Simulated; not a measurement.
A set of 12 reactions (group exchange), with CCSD(T)/CBS values in kJ/mol:

```json
{"reaction": "`B[SiH](F)[SiH2]N` + `C=CN=C` → `B[SiH](F)C=C` + `C=N[SiH2]N`", "ΔE": "-90.2"}
{"reaction": "`FBBr` + `C=C=S` → `S=C=CBBr` + H–F", "ΔE": "69.7"}
{"reaction": "`[SiH3][Se]BCl` + `C#CSC` → `C#CS[SiH3]` + `C[Se]BCl`", "ΔE": "1.0"}
{"reaction": "`N#Cc1ccco1` + `N#[C][GeH]([F])[F]` → `N#[C][Ge]([F])([F])[C]#N` + `c1ccoc1`", "ΔE": "-0.2"}
{"reaction": "`C[SiH2][SiH]([AlH2])Cl` + `CC#N` → `C[SiH2]C#N` + `C[SiH]([AlH2])Cl`", "ΔE": "-49.1"}
{"reaction": "`N=C1OB1N` + `OC(O)(F)[SiH3]` → `N=C1OB1[SiH3]` + `NC(O)(O)F`", "ΔE": "96.3"}
{"reaction": "`F[SiH2]N[SiH3]` + CH₄ → `C[SiH2]N[SiH3]` + H–F", "ΔE": "156.0"}
{"reaction": "`[AlH2][C]1(Cl)C[SiH2]1` + GeH₄ → `[AlH2][GeH3]` + `ClC1C[SiH2]1`", "ΔE": "-4.4"}
{"reaction": "`C=CC[O][AlH2]` + `C[SiH2]O` → `C=C[SiH](C)O` + `C[O][AlH2]`", "ΔE": "-27.4"}
{"reaction": "`[AlH2][NH][SiH3]` + `CCF` → `C[CH](F)[AlH2]` + `N[SiH3]`", "ΔE": "146.0"}
{"reaction": "`[SiH3]B1CN1` + `BOC[SiH3]` → `BOC([SiH3])[SiH3]` + `B1CN1`", "ΔE": "7.8"}
{"reaction": "`[SiH3][Se]BCl` + `NCN` → `NBCl` + `NC[Se][SiH3]`", "ΔE": "-82.7"}
```

Gas-phase electronic energies from the program, PBE0-D4/def2-TZVP geometries. CCSD(T)/CBS adds triple-zeta CCSD(T) − MP2 to the extrapolated MP2 energy (def2 sets, frozen cores). This one scheme is used for every species. Functionals use def2-TZVPP. B3LYP here is the variant with VWN-RPA as its local correlation; programs differ in this. For Br, Ge, Se outer-core shells are correlated without core-valence functions, which leaves a few kJ/mol of doubt a bond. Scalar relativity is left out up to krypton. One conformer a species, not always the lowest. Close contacts that the SMILES don't draw, and that count in the energies: Cl···Al 2.46 Å in `[AlH2][C]1(Cl)C[SiH2]1`.

Question: Give the mean, mean absolute and largest difference (level minus CCSD(T)/CBS, kJ/mol) for: PBE-D4, ωB97X-V, ωB97M-V, B2PLYP, PBE, PBE0, B3LYP, HF/def2-TZVPP, SCS-MP2/def2-TZVPP, CCSD/def2-TZVPP, HF/def2-QZVPP, HF/CBS(def2), MP2/CBS(def2), CCSD/CBS(def2). (Estimate.)

Answer: the program gave:
```tsv
level	mean	mean absolute	largest
PBE-D4	5.1	9.2	33.3
ωB97X-V	1.8	3.7	11.9
ωB97M-V	0.3	3.9	10.3
B2PLYP	2.5	3.7	10.3
PBE	5.9	9.4	33.5
PBE0	4.2	7.5	22.2
B3LYP	5.0	7.4	14.3
HF/def2-TZVPP	2.6	9.6	29.0
SCS-MP2/def2-TZVPP	-0.8	3.8	-9.5
CCSD/def2-TZVPP	-0.3	3.5	8.5
HF/def2-QZVPP	2.9	9.7	29.6
HF/CBS(def2)	2.9	9.7	29.7
MP2/CBS(def2)	-1.3	4.9	-12.8
CCSD/CBS(def2)	0.0	1.9	5.7
```

The largest T1 diagnostic in the set is 0.017, for `C=C=S` (customary mark 0.02).

CCSD(T)/CBS is a level of theory with its own doubt, and the functionals carry their triple-zeta basis error, so these figures describe this set and don't rank the functionals.

Wall times of runs on species here (2 to 14 atoms): PBE-D4/def2-TZVPP single point (46 runs), 0.2 to 6.5 s each on 2 to 4 threads; wB97X-V/def2-TZVPP single point (46 runs), 0.4 to 23 s each on 2 to 4 threads; wB97M-V/def2-TZVPP single point (46 runs), 0.55 to 33 s each on 2 to 4 threads; MP2/def2-QZVPP single point (35 runs), 4.7 to 61 s each on 2 to 4 threads; CCSD(T)/def2-QZVPP single point (11 runs), 0.75 s to 8.6 min each on 2 to 4 threads, plus one NVIDIA H100 GPU for 4 of the runs; PBE0-D4/def2-TZVP vibrational analysis (38 runs), 1.2 s to 5.1 min each on 2 to 4 threads, plus one NVIDIA H100 GPU for one of the runs. They ran on various AMD EPYC, Arm Neoverse and Intel Xeon processors (where recorded). Some hosts and some GPUs were shared, and the program was a development build.
